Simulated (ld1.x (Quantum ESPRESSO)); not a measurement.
## Before and after: TM potential for uranium

U, norm-conserving Troullier–Martins (Kleinman–Bylander form), made with ld1.x (Quantum ESPRESSO) 7.5 (PW91, fully relativistic). Core [Xe] 4f14 5d10 6s2, reference 5f3 6p6 6d1 7s2 7p0. Waves: 6p (bound): rc 2.55 bohr; 6d (bound): rc 2.90 bohr; 5f (bound): rc 1.70 bohr; 7s (bound): rc 3.65 bohr. Local part: the s channel. Core correction: a·sin(br)/r model core inside 1.70 bohr.

Open shells are filled in proportion to 2j + 1 (rel_dist='average').

All-electron outer shells of the reference configuration (PW91, scalar-relativistic, ld1.x):

| shell | level (eV) | outermost node (bohr) | outermost maximum (bohr) |
| --- | --- | --- | --- |
| 5d | -99.01 | 0.43 | 0.80 |
| 6s | -47.92 | 0.78 | 1.35 |
| 6p | -23.28 | 0.89 | 1.61 |
| 7s | -4.28 | 1.75 | 3.46 |
| 5f | -3.38 | 0.44 | 1.05 |
| 6d | -2.37 | 1.07 | 2.41 |
| 7p | -1.19 | 2.22 | 4.97 |

Change: wave 7s (bound): rc 3.65 bohr becomes 7s (bound): rc 3.20 bohr.

Cutoffs: the cutoffs (Ry, on a coarse ladder) from which the occupation-weighted sum of valence levels, in a spherical-Bessel basis at the reference potential, stays within 10 and 1 mRy of its value at 400 Ry; they do not see the model core or the augmentation charge, which bear on the density cutoff. Errors are all-electron minus pseudo energies relative to the spin-unpolarised reference configuration.

What does the change do?

The potential gets neither clearly harder nor softer (90 Ry and 100 Ry → 90 Ry and 100 Ry); the errors of the 7 common tests hardly move; neither file shows a bound ghost.

| quantity | base | changed |
| --- | --- | --- |
| cutoff, loose | 90 Ry | 90 Ry |
| cutoff, tight | 100 Ry | 100 Ry |
| bound ghosts | none | none |
| error for 5f3 6p6 6d1 7s1 7p0, meV [ΔE 6.76 eV] | -3.8 | -3.5 |
| error for 5f3 6p6 6d1 7s0 7p0, meV [ΔE 18.85 eV] | -30 | -29 |
| error for 5f3 6p6 6d0 7s0 7p0, meV [ΔE 37.03 eV] | -44 | -45 |
| error for 5f3 6p5 6d1 7s2 7p0, meV [ΔE 28.43 eV] | -131 | -122 |
| error for 5f3 6p6 6d2 7s1 7p0, meV [ΔE 1.97 eV] | -11 | -10 |
| error for 5f3 6p6 6d2 7s0 7p0, meV [ΔE 8.27 eV] | -35 | -33 |
| error for 5f3 6p6 6d1.5 7s1.5 7p0, meV [ΔE 0.97 eV] | -3.0 | -2.8 |

Of two timed runs behind this, the shorter took 3.3 s of wall time and the longer 4.8 s, on one thread (processor not recorded).
